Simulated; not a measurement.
Species: Li II. Configuration: [He].

Method: scalar-relativistic Kohn-Sham, PBE, spin-unpolarised, spherical densities, point nucleus; computed with a radial shooting solver on a logarithmic mesh with Libxc functionals.

Energy parts (eV):
| part | energy |
|---|---|
| total | -197.488 |
| kinetic | 196.400 |
| electron-nucleus | -437.909 |
| Hartree | 89.229 |
| exchange-correlation | -45.208 |

Orbitals (lengths in bohr, moments of r in powers of bohr):
orbital  occ.  eigenvalue (eV)  <1/r>
1s          2         -60.4146  2.682

The highest occupied level is 1s at -60.415 eV. For comparison, the ionisation energy in NIST's Atomic Spectra Database is 75.640 eV (theoretical). In exact Kohn-Sham theory the highest level is minus the ionisation energy, but local and semilocal functionals leave it too shallow, through self-interaction and a potential that decays too fast; potentials with the right tail come closer.

The calculation behind this needed 0.04 s on one thread (processor not recorded).
